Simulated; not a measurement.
The numbers below are computed, except where a source is named.
The astatine ion At2+, configuration [Hg] 6p3.

Code: a radial shooting solver on a logarithmic mesh with Libxc functionals. Model: Dirac Kohn-Sham, LDA (Slater exchange, Perdew-Wang correlation), spin-unpolarised, spherical densities, finite nucleus; open shells fill j = l - 1/2 first; Fermi nuclear charge, rms radius 5.5391 fm.

Energy parts (eV):
part                       energy
total                  -623318.81
kinetic                 734642.36
electron-nucleus      -1583771.84
Hartree                 236773.71
exchange-correlation    -10963.05

Orbitals (lengths in bohr, moments of r in powers of bohr; r(90%) holds 90 % of the orbital's charge):
orbital  occ.  eigenvalue (eV)  r(90%)
1s1/2       2        -95616.52  0.0281
2s1/2       2        -17336.15   0.100
2p1/2       2        -16686.71  0.0872
2p3/2       4        -14089.74  0.0995
3s1/2       2        -4242.768   0.244
3p1/2       2        -3945.643   0.235
3p3/2       4        -3360.340   0.259
3d3/2       4        -2871.168   0.233
3d5/2       6        -2747.968   0.240
4s1/2       2        -1012.280   0.521
4p1/2       2        -881.5255   0.528
4p3/2       4        -735.0945   0.577
4d3/2       4        -521.7554   0.595
4d5/2       6        -494.4389   0.611
4f5/2       6        -216.1030   0.653
4f7/2       8        -209.6032   0.662
5s1/2       2        -204.1769    1.12
5p1/2       2        -157.2187    1.20
5p3/2       4        -127.1255    1.32
5d3/2       4         -60.1732    1.63
5d5/2       6         -56.2158    1.69
6s1/2       2         -36.8816    2.71
6p1/2       2         -25.6879    3.17
6p3/2       1         -21.9117    3.53

The highest occupied level is 6p3/2 at -21.912 eV. The electron density at the nucleus is 3.489e+06 e/bohr^3. For comparison, the ionisation energy in NIST's Atomic Spectra Database is 26.58 eV (semi-empirical). In exact Kohn-Sham theory the highest level is minus the ionisation energy, but local and semilocal functionals leave it too shallow, through self-interaction and a potential that decays too fast; potentials with the right tail come closer. The density falls to 0.001 e/bohr^3 at r = 3.97 bohr. Summed over all electrons, <r^2> = 53.36 bohr^2, which gives a Langevin (diamagnetic) susceptibility term of -42.3 x 10^-6 cm^3/mol.

Beside tabulated values, note that spin-unpolarised runs miss the spin-polarisation part of the exchange energy of open shells.

Timing: the calculation behind this took 0.3 s of wall time on one thread (processor not recorded).
